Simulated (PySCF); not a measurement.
These are PySCF 2.14.0 with PBE-D3(BJ)/def2-TZVP // B3LYP-D3(BJ)/def2-TZVP values and carry that method's errors. All species are isolated molecules in the gas phase. One relaxed conformer stands for a flexible species; it need not be the lowest. Excitations are Tamm–Dancoff values on a coarser integration grid. The basis has no diffuse functions, so Rydberg states are missing or too high.

Reference species (SMILES): `C1=N[SiH2][SiH2]1` (neutral, multiplicity 1).

The S1–T1 gap (TDA) is 0.76 eV and the HOMO is -5.49 eV.

Changed species: `[SiH2]=CN=[SiH2]` (Si–C–N–Si torsion 180°).

**Question.** What does the change do to the S1–T1 gap (TDA) and HOMO?

**Answer.** the S1–T1 gap (TDA) goes up by 0.59 eV, to 1.35 eV; the HOMO increases by 0.70 eV, to -4.79 eV.
